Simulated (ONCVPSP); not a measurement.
# Scattering properties, ONCV potential for Am (Z = 95)

americium, optimised norm-conserving Vanderbilt (ONCV), made with ONCVPSP 4.0.1 (PBE, scalar-relativistic). Core [Xe] 4f14 5d10, reference 5f7 6s2 6p6 7s2. Waves: 6s+7s: rc 2.25 bohr, ncon 4, nbas 8, qcut 6.2 1/bohr, 3 projectors, debl 2.4 Ha; 6p: rc 2.65 bohr, ncon 3, nbas 7, qcut 4.1 1/bohr, 2 projectors, debl 3.4 Ha; d scattering state at 0.04 Ha: rc 2.35 bohr, ncon 3, nbas 6, qcut 4.8 1/bohr, 2 projectors, debl 3.8 Ha; 5f: rc 1.70 bohr, ncon 4, nbas 9, qcut 9.4 1/bohr, 2 projectors, debl 3 Ha. Local part: polynomial inside 1.40 bohr (lpopt 5, dvloc0 6 Ha). Core correction: none.

In the d channel the program set the typed energies aside and used 0.050, 3.850 Ha.

The phase is arctan(r·R′/R) of the radial function R(r), unwrapped; energies in Ha, scanned from -3 to 5 Ha. A pole is an energy at which the radial function vanishes at the test radius. The pseudo phase is shifted by a multiple of π to meet the all-electron one at the reference energy, and phase errors are pseudo minus all-electron; the curves can meet again beyond the range given. Levels narrower than the energy grid can be missing from the lists of poles.

Q: For each channel, where are the poles, and over which energies does the pseudopotential scatter like the atom?

A:

| channel | radius (bohr) | reference energy (Ha) | poles, all-electron | poles, pseudo | unbroken range about the reference energy with phases within 0.05 rad | phase error 1 Ha above the reference energy (rad) |
| --- | --- | --- | --- | --- | --- | --- |
| s | 2.28 | -0.14 | -1.65, 3.65 | -1.65, 3.65 | the whole range | +0.000 |
| p | 2.69 | -0.84 | -0.62, 3.06 | -0.63, 3.05 | below 0.7 | -0.008 |
| d | 2.38 | 0.05 | 1.25 | 1.24 | the whole range | -0.001 |
| f | 1.72 | -0.09 | 0.56 | 0.56 | the whole range | +0.000 |

Phases in the f channel:

```
E (Ha)  all-electron  pseudo
 -2.98         1.261   1.262
 -2.76         1.244   1.244
 -2.54         1.224   1.224
 -2.32         1.199   1.200
 -2.10         1.169   1.169
 -1.88         1.131   1.131
 -1.66         1.080   1.080
 -1.44         1.008   1.009
 -1.22         0.902   0.902
 -1.00         0.726   0.727
 -0.78         0.406   0.407
 -0.56        -0.152  -0.152
 -0.34        -0.762  -0.761
 -0.12        -1.140  -1.140
  0.10        -1.349  -1.349
  0.32        -1.477  -1.476
  0.54        -1.565  -1.565
  0.76        -1.634  -1.634
  0.98        -1.693  -1.692
  1.20        -1.747  -1.747
  1.42        -1.802  -1.802
  1.64        -1.861  -1.861
  1.86        -1.929  -1.929
  2.08        -2.012  -2.012
  2.30        -2.121  -2.121
  2.52        -2.272  -2.272
  2.74        -2.490  -2.490
  2.96        -2.804  -2.804
  3.18        -3.200  -3.199
  3.40        -3.583  -3.582
  3.62        -3.874  -3.872
  3.84        -4.072  -4.071
  4.06        -4.208  -4.206
  4.28        -4.304  -4.302
  4.50        -4.375  -4.373
  4.72        -4.430  -4.428
  4.94        -4.473  -4.471
```

Time and hardware: the ONCVPSP run behind this took 5.1 s of wall time on one thread (processor not recorded).
